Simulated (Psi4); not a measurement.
Here is a job for Psi4.
```
memory 2 GB

molecule mol {
1 2
  Si    0.000000   -0.000000   -0.000000
  H     0.028744    1.072285    1.066288
  H    -0.027528   -1.065933    1.072670
  H     0.027528    1.065933   -1.072670
  H    -0.037368   -1.393971   -1.386174
}

set basis sto-3g
set reference uks

energy('b3lyp')
print_variables()
```

Question: What total energy does B3LYP/STO-3G in Psi4 give?

Answer: -288.0661 Eh

Question: Estimate the number of basis functions that B3LYP/STO-3G returns for this input.

Answer: 13

Question: What nuclear repulsion energy does B3LYP/STO-3G give?

Answer: 19.7111 Eh

Question: What is the computed <S^2> (B3LYP/STO-3G)?

Answer: 0.773

These values belong to the state on which the SCF converged, which isn't shown to be the lowest.
